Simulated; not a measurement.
`F[Si](F)(Cl)[SiH2]Cl` + `C=N` → `C=N[SiH2]Cl` + `F[SiH](F)Cl` at 700 K and 1 bar (cleavage of the Si–Si bond).

Program: an electronic-structure code. Geometries: PBE0-D4/def2-TZVP. ΔE: electronic, gas phase. CCSD(T)/CBS is the MP2 limit (def2-TZVPP, def2-QZVPP) plus CCSD(T) − MP2 in def2-TZVPP, frozen cores. This one scheme is used for every species. Each species was taken in one conformer, which may not be the lowest.

```
               species  CCSD(T)/CBS energy (Eh)  H − E (kJ/mol)  S (J/(mol·K))
`F[Si](F)(Cl)[SiH2]Cl`              -1698.74064           153.8          515.6
                 `C=N`                -94.52360           135.6          268.6
         `C=N[SiH2]Cl`               -844.05696           191.2          402.7
         `F[SiH](F)Cl`               -949.23245            91.4          368.2
```

H − E and S are ideal-gas, rigid-rotor, harmonic terms from PBE0-D4/def2-TZVP, for one conformer and one mirror image of each species. 1 Eh = 2625.50 kJ/mol, R = 8.31446 J/(mol·K).

Task: By hand: ΔE, ΔH, ΔS and ΔG.

Result: ΔE = (-844.05696) + (-949.23245) − (-1698.74064) − (-94.52360) = -0.02517 Eh = -66.1 kJ/mol. Δ(H − E) = 191.2 + 91.4 − 153.8 − 135.6 = -6.8, so ΔH = -72.9 kJ/mol. ΔS = 402.7 + 368.2 − 515.6 − 268.6 = -13.3 J/(mol·K). ΔG = -72.9 − 700 × (-13.3)/1000 = -63.6 kJ/mol.

Task: By hand: the equilibrium constant, and the temperature at which ΔG would vanish if ΔH and ΔS stayed fixed.

Result: log₁₀ K = −ΔG/(RT ln 10) = 4.7. ΔG = 0 at ΔH/ΔS = 5481 K, far beyond where these terms or the molecules hold.

The number of gas molecules stays the same, so ΔS is small and ΔH decides. A doubt of 5 kJ/mol in ΔE shifts log₁₀ K by 0.4 here. Other conformers and mirror images would add mixing entropy, several J/(mol·K) or more a flexible species. Modes under 60 cm⁻¹, often nearly free rotors, make the harmonic entropy too high. These are equilibria of isolated gas molecules and say nothing of rates. Largest T1 diagnostic: 0.012 (customary marks: 0.02 for closed shells, 0.045 for open ones).

Wall-clock times of runs on species here (5 to 8 atoms): PBE0-D4/def2-TZVPP single point (4 runs), 0.8 to 4.1 s each on 2 to 4 threads; MP2/def2-QZVPP single point (3 runs), 15 to 20 s each on 2 to 4 threads; CCSD(T)/def2-QZVPP single point, 21 s on 2 threads; PBE0-D4/def2-TZVP relaxation (4 runs), 8.5 to 44 s each on 2 to 4 threads; CCSD(T)/def2-TZVPP single point (4 runs), 2.5 s to 3.5 min each on 2 to 4 threads; PBE0-D4/def2-TZVP vibrational analysis (4 runs), 11 s to 2.3 min each on 2 to 4 threads. They ran on Arm Neoverse V1 or Arm Neoverse V2 (where recorded). Some hosts were shared, and the program was a development build.
